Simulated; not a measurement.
The numbers below are computed, except where a source is named.
Ba3+, 53 electrons, occupied as [Kr] 4d9.75 5s2 5p5.25 (fractional occupations, a model configuration).

Level of theory: scalar-relativistic Kohn-Sham, r2SCAN, spin-unpolarised, spherical densities, finite nucleus; meta-GGA in the generalised Kohn-Sham scheme; Fermi nuclear charge, rms radius 4.8378 fm (a radial shooting solver on a logarithmic mesh with Libxc functionals).

Energy parts (eV):
total: -221328.50
kinetic: 233649.64
electron-nucleus: -534044.64
Hartree: 84431.52
exchange-correlation: -5365.01

Orbitals (lengths in bohr, moments of r in powers of bohr; <r^-3> diverges for s and p1/2; r(max) is where P^2 peaks):
orbital,occ.,eigenvalue (eV),<1/r>,<r^-3>,r(max),<r^4>
1s,2,-37349.39,60.69,-,0.01642,2.078e-06
2s,2,-5946.378,13.97,-,0.09283,0.0003469
2p,6,-5332.045,13.27,7027,0.07464,0.0002529
3s,2,-1284.941,5.060,-,0.2659,0.01428
3p,6,-1086.797,4.793,1388,0.2603,0.01498
3d,10,-799.3860,4.535,189.9,0.2154,0.01273
4s,2,-277.1342,2.081,-,0.6247,0.3801
4p,6,-212.7217,1.920,288.1,0.6528,0.5029
4d,9.75,-118.8058,1.661,32.11,0.6934,0.8879
5s,2,-59.3454,0.8201,-,1.458,12.00
5p,5.25,-43.0956,0.7141,43.37,1.632,20.27

The highest occupied level is 5p at -43.096 eV. The electron density at the nucleus is 3.342e+05 e/bohr^3 (large components only).

Timing: the calculation behind this took 0.09 s on one thread (processor not recorded).
